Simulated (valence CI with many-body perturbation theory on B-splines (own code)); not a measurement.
**Valence orbitals of Rf⁷³⁺**

Calculated by configuration interaction combined with many-body perturbation theory (CI+MBPT): three valence electrons over a frozen Dirac-Fock core [Ar] 3d10, a basis of 11 s, 11 p, 10 d, 8 f, 5 g, 2 h functions for each j, with the one-electron correlation potential Σ1, the two-electron term Σ2, the three-electron term Σ3, Breit, model QED; selected CI, second order for the rest, scaled by the run's own slope (own B-spline code, finite nucleus).

No measured spectrum was set against this ion. As an estimate, large intervals hold to a few tenths of a per cent, small ones and those within an open d or f shell to about a per cent.

These are the spectroscopic orbitals of the CI (the correlating ones are not listed), shaped by the core and the other valence electrons. h is the expectation value of the core's Dirac-Fock operator, without the valence repulsion; Σ1 is computed up to l = 3 at one energy for each symmetry, that of its lowest orbital but kept below the first core excitation, so for empty shells it is not the orbital's own correlation shift; Breit and QED include the response of the core, and the two lowest orbitals of each symmetry also the frequency dependence of Breit exchange, which makes a step in that column.

```csv
Orbital,h (hartree),Σ1 (cm⁻¹),Breit (cm⁻¹),QED (cm⁻¹),⟨r⟩ (bohr)
4s1/2,-242.01,-18683,65809,48917,0.2372
5s1/2,-145.58,-6845,29535,22819,0.3952
6s1/2,-97.144,-3353,15470,12328,0.5944
7s1/2,-69.398,-1921,9230,7420,0.8338
8s1/2,-52.037,-1210,5951,4809,1.114
9s1/2,-40.458,-814,4061,3293,1.434
4p1/2,-235.24,-20791,102754,9587,0.2315
5p1/2,-142.25,-7659,46645,4481,0.3925
6p1/2,-95.291,-3802,24465,2453,0.5937
7p1/2,-68.266,-2193,14705,1486,0.8354
8p1/2,-51.296,-1387,9526,967,1.118
9p1/2,-39.947,-936,6522,664,1.440
4p3/2,-211.62,-14958,47319,10428,0.2593
5p3/2,-130.98,-6146,22292,5026,0.4278
6p3/2,-89.045,-3198,14290,2809,0.6366
7p3/2,-64.448,-1893,8736,1726,0.8859
8p3/2,-48.795,-1218,5728,1135,1.176
9p3/2,-38.22,-832,3959,787,1.506
4d3/2,-202.13,-18562,43344,-1170,0.2451
5d3/2,-126.37,-7343,20696,-460,0.4174
6d3/2,-86.47,-3776,11490,-229,0.6299
7d3/2,-62.865,-2224,7045,-131,0.8829
8d3/2,-47.753,-1428,4630,-82.2,1.176
4d5/2,-197.58,-16446,28073,889,0.2520
5d5/2,-124.12,-6481,12822,528,0.4260
6d5/2,-85.192,-3334,7186,324,0.6401
7d5/2,-62.071,-1967,4361,210,0.8948
8d5/2,-47.226,-1265,2850,143,1.190
4f5/2,-187.89,-17264,20743,-1502,0.2233
5f5/2,-119.75,-5741,8775,-715,0.4016
6f5/2,-82.807,-2897,4576,-399,0.6193
7f5/2,-60.619,-1714,2731,-246,0.8775
4f7/2,-186.43,-15660,10277,-478,0.2264
5f7/2,-118.95,-5254,4441,-194,0.4053
6f7/2,-82.336,-2678,2406,-101,0.6237
7f7/2,-60.32,-1595,1458,-59.4,0.8825
5g7/2,-116.53,,1303,-218,0.3628
6g7/2,-80.987,,1026,-145,0.5828
7g7/2,-59.491,,702,-97.6,0.8436
5g9/2,-116.16,,276,29.5,0.3648
6g9/2,-80.773,,221,0.4,0.5850
7g9/2,-59.355,,145,-4.9,0.8460
6h9/2,-80.498,,,,0.5225
6h11/2,-80.36,,,,0.5240
```

Among the shells of the start configuration 4s2 4p1, Σ1 is largest in size for 4p1/2, where it is 0.040 % of h.

Lowest root of each symmetry, sizes in configuration state functions:

```csv
J,Parity,Roots,Reference,Variational,Second order,Change by selected CI (cm⁻¹),Change by second order (cm⁻¹)
1/2,even,14,82,9993,8724,-5411,0
3/2,even,23,136,17581,13548,-3862,0
5/2,even,24,150,21755,15119,-4551,0
7/2,even,19,122,20920,17155,-5449,-2
9/2,even,10,84,15738,13797,-5902,-2
11/2,even,3,40,9572,17720,-3935,-5
13/2,even,1,18,5611,10920,-7239,-3
1/2,odd,18,76,12007,10546,-5656,0
3/2,odd,27,129,20785,14867,-5071,0
5/2,odd,27,139,23793,13034,-4890,0
7/2,odd,22,116,23105,15040,-4912,-1
9/2,odd,14,72,19244,14995,-3043,-1
11/2,odd,6,38,12217,15129,-5667,-2
13/2,odd,2,13,6355,13156,-5149,-3
```

Cost: the run behind this took 97 s of wall time on one thread of Arm Neoverse V2. The host was shared with other jobs.
